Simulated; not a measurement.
Species: Cr. Configuration: [Ar] 3d5 4s1.

Method: Dirac Kohn-Sham, LDA (Slater exchange, Perdew-Zunger correlation), spin-unpolarised, spherical densities, finite nucleus; open shells fill j = l - 1/2 first; Fermi nuclear charge, rms radius 3.6452 fm; computed with a radial shooting solver on a logarithmic mesh with Libxc functionals.

Energy parts (eV):
| part | energy |
|---|---|
| total | -28531.025 |
| kinetic | 28851.449 |
| electron-nucleus | -68195.980 |
| Hartree | 12080.059 |
| exchange-correlation | -1266.553 |

Orbitals (lengths in bohr, moments of r in powers of bohr; <r^-3> diverges for s and p1/2; r(max) is where P^2 peaks):
orbital  occ.  eigenvalue (eV)     <r^2>   r(max)  <r^-3>    <1/r>
1s1/2       2        -5865.503  0.005451  0.04168       -    23.84
2s1/2       2        -665.2316    0.1020   0.2441       -    5.055
2p1/2       2        -565.8346   0.08224   0.1961       -    5.003
2p3/2       4        -557.2086   0.08394   0.1984   353.8    4.927
3s1/2       2         -73.5038    0.9449   0.7772       -    1.569
3p1/2       2         -45.9867     1.094   0.7925       -    1.439
3p3/2       4         -44.9606     1.115   0.7996   42.34    1.422
4s1/2       1          -4.1934     13.44    2.730       -   0.3833
3d3/2       4          -3.1508     3.274   0.8337   2.869   0.9684
3d5/2       1          -3.0730     3.331   0.8366   2.817   0.9626
4p1/2       0          -1.0993     30.08    3.839       -   0.2586
4p3/2       0          -1.0713     30.68    3.879   1.166   0.2559
5s1/2       0          -0.0327     438.8    10.83       -  0.08021

The highest occupied level is 3d5/2 at -3.073 eV. For comparison, the ionisation energy in NIST's Atomic Spectra Database is 6.767 eV (measured). In exact Kohn-Sham theory the highest level is minus the ionisation energy, but local and semilocal functionals leave it too shallow, through self-interaction and a potential that decays too fast; potentials with the right tail come closer.

Beside tabulated values, note that spin-unpolarised runs miss the spin-polarisation part of the exchange energy of open shells.

Cost: the calculation behind this took 0.14 s of wall time on one thread (processor not recorded).
